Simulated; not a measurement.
Ionisation of the fermium ion Fm3+, [Rn] 5f11, to [Rn] 5f10 as the strength of local exchange is varied. Method: scalar-relativistic Kohn-Sham, Slater X-alpha exchange (alpha = 2/3 is LDA exchange), no correlation, spin-polarised, spherical densities, finite nucleus; open shells are filled with parallel spins first (spin-orbit coupling, left out, can overturn this in heavy ions); Fermi nuclear charge, rms radius 5.89 fm (estimated from 0.836 A^(1/3) + 0.57 fm); computed with a radial shooting solver on a logarithmic mesh with Libxc functionals.

alpha  E(Fm3+) (hartree)  exchange (hartree)  IE (eV)  -e of the level emptied (eV)  <r> of it (bohr)
0.616        -34623.7066           -481.9733   39.025                   31.097 (5f)             1.080
0.667        -34664.0203           -522.5103   40.369                   32.357 (5f)             1.071
0.733        -34716.2636           -575.1129   42.147                   34.029 (5f)             1.059
0.978        -34910.9128           -771.7881   49.113                   40.633 (5f)             1.020
0.979        -34911.7096           -772.5954   49.143                   40.661 (5f)             1.020
1.012        -34938.0143           -799.2567   50.125                   41.598 (5f)             1.015

NIST Atomic Spectra Database: 39.3 +/- 0.4 eV (semi-empirical). The Delta-SCF value meets it near alpha = 0.63. Open shells are spherical and high-spin; term and fine-structure splittings are not resolved. Spin-orbit splitting is averaged out at the scalar-relativistic level.

Run times: 12 timed runs behind this took 0.41 to 0.44 s of wall time each (median 0.42 s), on one thread (processor not recorded).
